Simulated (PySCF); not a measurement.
```xyz
3
charge 0 multiplicity 3, angstrom
O    -0.2768    0.0000   -0.8933
Br    1.7933    0.0000    0.1149
Br   -1.7364    0.0000    0.0702
```

All numbers come from PySCF, UPBE0, basis O def2-SVP, Br def2-SVP (no relativity, density fitting).

This geometry of OBr2 is a stationary point at this level.

Question: What is the point group?

Answer: Cs.

Question: Is it a minimum?

Answer: Yes: all harmonic wavenumbers are real.

Question: What are the dipole moment and the gap between the highest occupied and lowest empty levels of either spin?

Answer: 2.87 D and 2.40 eV.

Question: What is the atomisation energy, with and without zero-point energy?

Answer: 265 kJ/mol without, 259 kJ/mol with.

This need not be the most stable arrangement of these atoms. At this level a singlet minimum of C2v symmetry lies 99 kJ/mol below this structure.

Cost: of two timed runs behind this (inputs of 3 atoms), the shorter took 8.7 s of wall time and the longer 29 s, on 4 threads (processor not recorded).
